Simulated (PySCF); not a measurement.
[La(NCS)2]+ at several levels of theory

Computed with PySCF 2.14.0 (density fitting, no spin-orbit coupling) at the geometry relaxed with PBE0:

```xyz
7
[La(NCS)2]+ (singlet)
La    0.0000    0.0000   -1.3645
N     1.7817    0.0000   -0.0498
C     2.6783    0.0000    0.7762
S     3.8330    0.0000    1.8221
N    -1.7817    0.0000   -0.0498
C    -2.6783    0.0000    0.7762
S    -3.8330    0.0000    1.8221
```

```tsv
level	basis	state	HOMO (eV)	gap (eV)	charge on La1 (e)	population of f-type functions on La1 (core shells left out)	dipole about the centre of mass (D)	largest force component (eV/Å)
PBE0	La def2-SVP with ECP46, N def2-SVP, C def2-SVP, S def2-SVP	singlet	-10.76	3.98	1.45	0.12	8.15	0.02
B3LYP	the same	singlet	-10.47	3.42	1.41	0.12	7.86	0.36
PBE0	La def2-TZVP with ECP46, N def2-TZVP, C def2-TZVP, S def2-TZVP	singlet	-10.76	3.98	1.57	0.11	8.14	0.34
```

Charges are Mulliken's, which hang on the basis. The relaxation used the grid (50, 194), these runs (75, 302) or, all-electron (x2c bases, spin-free X2C Hamiltonian), (99, 590).

Task: What does wB97X with La def2-SVP with ECP46, N def2-SVP, C def2-SVP, S def2-SVP give here?

Result: state singlet, HOMO (eV) -12.78, gap (eV) 7.90, charge on La1 (e) 1.54, population of f-type functions on La1 (core shells left out) 0.13, dipole about the centre of mass (D) 9.26, largest force component (eV/Å) 0.21. Time: 14 s on 2 threads of Intel(R) Xeon(R) Processor (shared host), from an already converged density.

In the first row's basis the gap widens with exact exchange: 3.4 to 4.0 eV for B3LYP, PBE0 (a fixed share); 7.9 eV for wB97X (rising or full at long range).
